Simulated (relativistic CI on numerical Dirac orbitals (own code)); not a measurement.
**Level scheme of Pa XX**

Method of calculation: Dirac-Coulomb-Breit CI, KLI orbitals optimised for each configuration, model QED, unscaled Slater integrals (own radial code, finite nucleus).

CI space (outside the closed core [Kr] 4d10 4f14): 5s²5p⁶5d⁴, 5s²5p⁶5d³5f, 5s²5p⁵5d⁵, 5s²5p⁶5d³6s, 5s²5p⁶5d³5g, 5s5p⁶5d⁵, 5s²5p⁶5d³6p, 5s²5p⁶5d²5f6s, 5s²5p⁶5d²6s6p, 5s²5p⁶5d³6d, 5s5p⁶5d⁴5f, 5s²5p⁶5d²6s², 5s²5p⁶5d5f6s², 5s²5p⁶5d5g6s², 5s²5p⁶5d6s²6p, 5p⁶5d⁶, 5p⁵5d⁷. Double excitations out of closed p, d and f shells are left out; levels of such configurations are missing from the list, as are those of other unlisted configurations, and high levels can miss mixing partners.

The lowest level is 5s²5p⁶5d⁴ ³P0, with 57 % of that term; Hund's rules for 5s²5p⁶5d⁴ give ⁵D with J = 0, of which the calculation keeps J, while another term leads.

| No. | Configuration | Term | J | E (cm⁻¹) | % | Next component (%) | jj configuration (%) |
| --- | --- | --- | --- | --- | --- | --- | --- |
| 1 | 5s²5p⁶5d⁴ | ³P | 0 | 0 | 57 | 32 ⁵D | 5d3/2^4 (97) |
| 2 | 5s²5p⁶5d⁴ | ⁵D | 1 | 57419 | 64 | 36 ³P | 5d3/2^3 5d5/2 (97) |
| 3 | 5s²5p⁶5d⁴ | ⁵D | 2 | 80721 | 52 | 14 ³D | 5d3/2^3 5d5/2 (83) |
| 4 | 5s²5p⁶5d⁴ | ³F | 4 | 81541 | 30 | 23 ³H | 5d3/2^3 5d5/2 (97) |
| 5 | 5s²5p⁶5d⁴ | ⁵D | 3 | 88143 | 30 | 27 ³F | 5d3/2^3 5d5/2 (87) |
| 6 | 5s²5p⁶5d⁴ | ⁵D | 0 | 132054 | 63 | 21 ¹S | 5d3/2^2 5d5/2^2 (96) |
| 7 | 5s²5p⁶5d⁴ | ⁵D | 2 | 136751 | 38 | 24 ³F | 5d3/2^2 5d5/2^2 (86) |
| 8 | 5s²5p⁶5d⁴ | ⁵D | 4 | 138216 | 40 | 40 ³H | 5d3/2^2 5d5/2^2 (95) |
| 9 | 5s²5p⁶5d⁴ | ⁵D | 3 | 140887 | 45 | 40 ³G | 5d3/2^2 5d5/2^2 (86) |
| 10 | 5s²5p⁶5d⁴ | ³H | 5 | 150373 | 68 | 32 ³G | 5d3/2^2 5d5/2^2 (100) |
| 11 | 5s²5p⁶5d⁴ | ³P | 1 | 154770 | 47 | 35 ³D | 5d3/2^2 5d5/2^2 (92) |
| 12 | 5s²5p⁶5d⁴ | ³H | 6 | 157116 | 51 | 49 ¹I | 5d3/2^2 5d5/2^2 (99) |
| 13 | 5s²5p⁶5d⁴ | ³F | 3 | 164010 | 44 | 28 ³D | 5d3/2^2 5d5/2^2 (94) |
| 14 | 5s²5p⁶5d⁴ | ³G | 4 | 164585 | 58 | 36 ¹G | 5d3/2^2 5d5/2^2 (97) |
| 15 | 5s²5p⁶5d⁴ | ³D | 2 | 166129 | 35 | 30 ³F | 5d3/2^2 5d5/2^2 (95) |
| 16 | 5s²5p⁶5d⁴ | ³F | 2 | 188679 | 46 | 30 ³P | 5d3/2^2 5d5/2^2 (92) |
| 17 | 5s²5p⁶5d⁴ | ³F | 4 | 194796 | 61 | 17 ⁵D | 5d3/2^2 5d5/2^2 (79) |
| 18 | 5s²5p⁶5d⁴ | ³P | 2 | 215555 | 43 | 30 ¹D | 5d3/2^2 5d5/2^2 (86) |
| 19 | 5s²5p⁶5d⁴ | ³F | 3 | 216690 | 46 | 23 ⁵D | 5d3/2 5d5/2^3 (94) |
| 20 | 5s²5p⁶5d⁴ | ¹G | 4 | 217304 | 30 | 22 ⁵D | 5d3/2 5d5/2^3 (78) |
| 21 | 5s²5p⁶5d⁴ | ³D | 1 | 225294 | 58 | 25 ³P | 5d3/2 5d5/2^3 (94) |
| 22 | 5s²5p⁶5d⁴ | ³G | 5 | 227734 | 68 | 32 ³H | 5d3/2 5d5/2^3 (100) |
| 23 | 5s²5p⁶5d⁴ | ¹I | 6 | 230639 | 51 | 49 ³H | 5d3/2 5d5/2^3 (99) |
| 24 | 5s²5p⁶5d⁴ | ³P | 0 | 233314 | 61 | 38 ¹S | 5d3/2 5d5/2^3 (53) |
| 25 | 5s²5p⁶5d⁴ | ³F | 2 | 242095 | 51 | 38 ³P | 5d3/2 5d5/2^3 (87) |
| 26 | 5s²5p⁶5d⁴ | ¹F | 3 | 245752 | 37 | 35 ³D | 5d3/2 5d5/2^3 (97) |
| 27 | 5s²5p⁶5d⁴ | ¹S | 0 | 265458 | 72 | 24 ³P | 5d3/2^2 5d5/2^2 (46) |
| 28 | 5s²5p⁶5d⁴ | ³P | 1 | 270212 | 92 | 6 ³D | 5d3/2 5d5/2^3 (97) |
| 29 | 5s²5p⁶5d⁴ | ³F | 3 | 270493 | 67 | 30 ¹F | 5d3/2 5d5/2^3 (99) |
| 30 | 5s²5p⁶5d⁴ | ¹G | 4 | 274439 | 72 | 20 ³F | 5d3/2 5d5/2^3 (94) |
| 31 | 5s²5p⁶5d⁴ | ¹D | 2 | 279634 | 65 | 26 ³P | 5d3/2 5d5/2^3 (74) |
| 32 | 5s²5p⁶5d⁴ | ³F | 4 | 307100 | 49 | 21 ¹G | 5d5/2^4 (94) |
| 33 | 5s²5p⁶5d⁴ | ¹D | 2 | 327656 | 44 | 22 ³D | 5d5/2^4 (82) |
| 34 | 5s²5p⁶5d⁴ | ¹S | 0 | 375189 | 57 | 42 ³P | 5d5/2^4 (83) |
| 35 | 5s²5p⁵5d⁵ | ⁵D° | 4 | 808984 | 35 | 32 ⁷P° | 5p3/2^3 5d5/2 (72) |
| 36 | 5s²5p⁵5d⁵ | ³P° | 2 | 828912 | 24 | 17 ⁵P° | 5p3/2^3 5d5/2 (89) |
| 37 | 5s²5p⁵5d⁵ | ⁵P° | 3 | 846000 | 31 | 25 ³D° | 5p3/2^3 5d5/2 (75) |
| 38 | 5s²5p⁵5d⁵ | ⁷P° | 4 | 864670 | 39 | 14 ³G° | 5p3/2^3 5d3/2^3 5d5/2^2 (60) |
| 39 | 5s²5p⁵5d⁵ | ³D° | 1 | 868135 | 31 | 20 ⁵F° | 5p3/2^3 5d5/2 (60) |
| 40 | 5s²5p⁶5d³6s | ⁵F | 1 | 879812 | 58 | 32 ³D | 5d3/2^3 6s (93) |
| 41 | 5s²5p⁵5d⁵ | ³F° | 3 | 880408 | 19 | 18 ⁵G° | 5p3/2^3 5d3/2^3 5d5/2^2 (80) |
| 42 | 5s²5p⁵5d⁵ | ⁵F° | 5 | 884016 | 37 | 32 ⁵G° | 5p3/2^3 5d3/2^3 5d5/2^2 (92) |
| 43 | 5s²5p⁶5d³6s | ⁵F | 2 | 886661 | 31 | 23 ³D | 5d3/2^3 6s (94) |
| 44 | 5s²5p⁵5d⁵ | ³F° | 2 | 886917 | 20 | 20 ⁵P° | 5p3/2^3 5d3/2^3 5d5/2^2 (89) |
| 45 | 5s²5p⁵5d⁵ | ⁵G° | 6 | 887006 | 45 | 27 ³H° | 5p3/2^3 5d3/2^3 5d5/2^2 (88) |

Energies count from the lowest computed level; ° marks odd parity. Filled j subshells are mostly left out of the jj labels.

The mean weight of the leading LS term, summed over parents, in these 45 levels is 48 %, and that of the leading jj configuration (from the same eigenvectors) 87 %, so jj coupling describes them better and the LS labels are nominal.

At this charge energies of transitions that change n are usually good to better than 1 %, and those within a shell (Δn = 0) to a few per cent. Terms inside the open d or f shell come out 10 to 20 % too wide with unscaled integrals.

LS names give the leading component of a level, which can be under half, so a name can repeat, a term be missing and a line seem to break the LS rules.

Time and hardware: the calculation behind this needed 3.9 s (wall time) on one thread of Arm Neoverse N1. The host was shared, so the time is rough.
